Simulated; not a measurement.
Species: Al12Si, charge 0, multiplicity 1, gas phase. Level: PBE-D3(BJ)/def2-SVPD // B3LYP-D3(BJ)/def2-SVP. The multiplicity was assumed; other spin states weren't computed. The geometry has Ih symmetry (within 0.05 Å) and had no frequency check at the DFT level, so a distortion to lower symmetry isn't ruled out. 1 Ha = 27.2114 eV.

```csv
state (all at the geometry of the parent),total energy (Ha)
"parent, N electrons",-3196.24078
N − 1 electrons,-3195.98652
N + 1 electrons,-3196.30042
```

Question: Work out the vertical ionisation energy, the vertical electron affinity, and from them the chemical potential μ = −(IE + EA)/2, the hardness η = IE − EA and the electrophilicity μ²/(2η).

Answer: IE = E(N − 1) − E(N) = 0.25426 Ha = 6.92 eV. EA = E(N) − E(N + 1) = 0.05964 Ha = 1.62 eV. Both are measured against an electron at rest far away. Fundamental gap IE − EA = 5.30 eV. μ = −(6.92 + 1.62)/2 = -4.27 eV. η = 5.30 eV. μ²/(2η) = 1.72 eV.
